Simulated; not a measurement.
Species: Rn II. Configuration: [Xe] 4f14 5d10 6s1 6p6 (not the ground configuration). Calculated with a radial shooting solver on a logarithmic mesh with Libxc functionals: Dirac Kohn-Sham, PBE, spin-unpolarised, spherical densities, finite nucleus; Fermi nuclear charge, rms radius 5.6915 fm.

Unscreened Slater integrals over Kohn-Sham orbitals (eV). Large and small components are both included.

integral          value
F0(6p3/2,6p3/2)  10.209
F2(6p3/2,6p3/2)  5.5473
F0(6p3/2,6p1/2)  10.793
G2(6p3/2,6p1/2)  5.6343
F0(6p3/2,6s1/2)  11.407
G1(6p3/2,6s1/2)  6.7095
F0(6p3/2,5d5/2)  12.611
F2(6p3/2,5d5/2)  3.9123
G1(6p3/2,5d5/2)  1.2516
G3(6p3/2,5d5/2)  1.1402
F0(6p1/2,6p1/2)  11.533
F0(6p1/2,6s1/2)  12.337
G1(6p1/2,6s1/2)  8.3113
F0(6p1/2,5d5/2)  14.015
G3(6p1/2,5d5/2)  1.7666
F0(6s1/2,6s1/2)  13.388
F0(6s1/2,5d5/2)  15.807
G2(6s1/2,5d5/2)  3.0940
F0(5d5/2,5d5/2)  22.529
F2(5d5/2,5d5/2)  11.893
F4(5d5/2,5d5/2)  8.0248

The calculation behind this took 0.2 s of wall time on one thread (processor not recorded).
